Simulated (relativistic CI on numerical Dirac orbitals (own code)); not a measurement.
**Calculated levels, No⁹¹⁺**

Computed by Dirac-Coulomb-Breit CI, KLI orbitals optimised for each configuration, model QED, unscaled Slater integrals (own radial code, finite nucleus).

Configurations in the expansion (outside the closed core [Ne]): 3s, 3p, 3d, 4s, 4p, 4d, 4f, 5s, 5p, 5d, 5f, 5g, 6s, 6p, 6d. Levels of other configurations are missing.

The lowest level is 3s 2S_1/2, with 100 % of that term; Hund's rules for 3s give 2S with J = 1/2, in agreement.

```
No.  Configuration  Term    J   E (Ry)    %  Lifetime (s)  jj configuration (%)
  1             3s    2S  1/2    0.000  100                            3s (100)
  2             3p   2P°  1/2   20.018  100      1.14e-11           3p1/2 (100)
  3             3p   2P°  3/2  155.115  100      2.10e-14           3p3/2 (100)
  4             3d    2D  3/2  175.522  100      2.86e-14           3d3/2 (100)
  5             3d    2D  5/2  202.521  100      7.65e-13           3d5/2 (100)
  6             4s    2S  1/2  539.463  100      2.69e-15              4s (100)
  7             4p   2P°  1/2  547.569  100      2.28e-15           4p1/2 (100)
  8             4p   2P°  3/2  602.764  100      6.95e-15           4p3/2 (100)
  9             4d    2D  3/2  610.473  100      2.37e-15           4d3/2 (100)
 10             4d    2D  5/2  622.141  100      2.01e-15           4d5/2 (100)
 11             4f   2F°  5/2  625.798  100      9.33e-16           4f5/2 (100)
 12             4f   2F°  7/2  630.959  100      9.90e-16           4f7/2 (100)
 13             5s    2S  1/2  776.297  100      3.51e-15              5s (100)
 14             5p   2P°  1/2  780.303  100      2.94e-15           5p1/2 (100)
 15             5p   2P°  3/2  807.916  100      7.89e-15           5p3/2 (100)
 16             5d    2D  3/2  811.675  100      3.08e-15           5d3/2 (100)
 17             5d    2D  5/2  817.684  100      2.75e-15           5d5/2 (100)
 18             5f   2F°  5/2  819.518  100      1.77e-15           5f5/2 (100)
 19             5f   2F°  7/2  822.177  100      1.88e-15           5f7/2 (100)
 20             5g    2G  7/2  822.417  100      3.12e-15           5g7/2 (100)
 21             5g    2G  9/2  823.978  100      3.20e-15           5g9/2 (100)
 22             6s    2S  1/2  900.416  100      5.06e-15              6s (100)
 23             6p   2P°  1/2  902.674  100      4.23e-15           6p1/2 (100)
 24             6p   2P°  3/2  918.379  100      1.03e-14           6p3/2 (100)
 25             6d    2D  3/2  920.496  100      4.39e-15           6d3/2 (100)
 26             6d    2D  5/2  923.975  100      4.07e-15           6d5/2 (100)
```

Energies count from the lowest computed level; ° marks odd parity; lifetimes are radiative, by E1, M1, E2, M2 decay to levels of this space only. Filled j subshells are mostly left out of the jj labels.

The mean weight of the leading LS term, summed over parents, in these 26 levels is 100 %, and that of the leading jj configuration (from the same eigenvectors) 100 %.

At this charge energies of transitions that change n are usually good to better than 1 %, and those within a shell (Δn = 0) to a few per cent.

The calculation behind this needed 0.41 s on one thread (processor not recorded).
